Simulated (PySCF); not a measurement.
C7H14GeO.
Cartesian coordinates in Å at the PBE0-D3(BJ)/def2-SVP level; atoms count from 1:
```xyz
23
C7H14GeO angstrom
C     -3.467   -0.464   -0.147
C     -2.426    0.642   -0.094
C     -1.085    0.186    0.480
C     -0.074    1.296    0.602
C      1.185    1.158    0.160
C      1.631   -0.144   -0.462
O      2.510   -0.893    0.350
C      3.804   -0.378    0.428
Ge    -0.084   -1.124   -0.613
H     -4.433   -0.094   -0.521
H     -3.637   -0.898    0.852
H     -3.148   -1.284   -0.811
H     -2.268    1.055   -1.106
H     -2.813    1.481    0.514
H     -1.263   -0.243    1.484
H     -0.395    2.239    1.064
H      1.898    1.984    0.265
H      2.104    0.042   -1.449
H      4.411   -1.087    1.010
H      4.262   -0.266   -0.575
H      3.846    0.606    0.933
H     -0.617   -1.142   -2.061
H     -0.017   -2.553   -0.055
```

Probes without a nucleus sit at each ring's centroid and 1 Å off its mean plane on both sides; NICS is minus the shielding there, NICSzz its component along the normal. Level: GIAO KT2/pcSseg-1 (PySCF, non-relativistic, gas phase) on the PBE0-D3(BJ)/def2-SVP geometry, one conformer. Spin–orbit coupling is left out although an atom past zinc is present.

Ring bond lengths (Å): C3–C4 1.506, C4–C5 1.342, C5–C6 1.510, C6–Ge9 1.981, Ge9–C3 1.978.

Q: What do the NICS probes read (ppm)?

A: 
```csv
ring,type,NICS(0),"NICS(1), two faces","NICS(1)zz, two faces",rms pucker (Å),"centre to ring atoms, mean (Å)"
C3–C4–C5–C6–Ge9,"5-membered ring with Ge; formal bonds 1 double, 4 single",-2.4,-2.1 / -4.4,0.4 / -1.9,0.06,1.40
```

Q: What do they say, and how far can they be read as aromaticity?

A: 
- C3–C4–C5–C6–Ge9: mean NICS(1)zz -0.8 ppm, near zero. C3, C6, Ge9 have four or more neighbours, and the NICS criterion for π rings isn't applied.

Q: What are the shieldings of the ring atoms and their hydrogens in the same run (means over atoms taken as equivalent)?

A: 
```json
{"atoms": "C3", "environment": "sp3 carbon bound to germanium", "σ isotropic (ppm)": "144.2", "principal values of the symmetric part, first atom (ppm)": "125.4, 142.5, 164.8"}
{"atoms": "C4", "environment": "alkene CH carbon", "σ isotropic (ppm)": "40.8", "principal values of the symmetric part, first atom (ppm)": "-50.3, 50.6, 122.0"}
{"atoms": "C5", "environment": "alkene CH carbon", "σ isotropic (ppm)": "54.8", "principal values of the symmetric part, first atom (ppm)": "-45.5, 63.9, 146.0"}
{"atoms": "C6", "environment": "sp3 carbon bound to oxygen", "σ isotropic (ppm)": "103.0", "principal values of the symmetric part, first atom (ppm)": "71.7, 90.3, 147.0"}
{"atoms": "Ge9", "environment": "germanium bonded to 2 C and 2 H", "σ isotropic (ppm)": "1456.7", "principal values of the symmetric part, first atom (ppm)": "1371.5, 1435.8, 1562.8"}
{"atoms": "H15", "environment": "methine hydrogen", "σ isotropic (ppm)": "28.79", "principal values of the symmetric part, first atom (ppm)": "25.3, 27.4, 33.7"}
{"atoms": "H16", "environment": "vinylic hydrogen", "σ isotropic (ppm)": "25.12", "principal values of the symmetric part, first atom (ppm)": "22.8, 25.6, 27.0"}
{"atoms": "H17", "environment": "vinylic hydrogen", "σ isotropic (ppm)": "24.67", "principal values of the symmetric part, first atom (ppm)": "21.9, 25.0, 27.2"}
{"atoms": "H18", "environment": "methine hydrogen", "σ isotropic (ppm)": "26.92", "principal values of the symmetric part, first atom (ppm)": "24.6, 26.8, 29.4"}
{"atoms": "H22", "environment": "Ge–H hydrogen", "σ isotropic (ppm)": "27.19", "principal values of the symmetric part, first atom (ppm)": "20.7, 23.4, 37.4"}
{"atoms": "H23", "environment": "Ge–H hydrogen", "σ isotropic (ppm)": "26.82", "principal values of the symmetric part, first atom (ppm)": "20.5, 22.4, 37.6"}
```

Q: How do the values depend on the level or the medium?

A: 
```json
{"level": "KT2/pcSseg-1, gas", "NICS(0), C3–C4–C5–C6–Ge9": "-2.4", "mean NICS(1)zz, C3–C4–C5–C6–Ge9": "-0.8"}
{"level": "PBE0/pcSseg-1, gas", "NICS(0), C3–C4–C5–C6–Ge9": "-2.1", "mean NICS(1)zz, C3–C4–C5–C6–Ge9": "-0.6"}
```

The geometry is the same throughout.

Wall-clock times with 23 atoms in the input: PBE0/pcSseg-1 NMR shielding, 1.9 min; KT2/pcSseg-1 NMR shielding, 2.2 min. They ran on one thread of Arm Neoverse N1. This isn't a like-for-like benchmark. The hosts were shared with other jobs, which can slow a run.
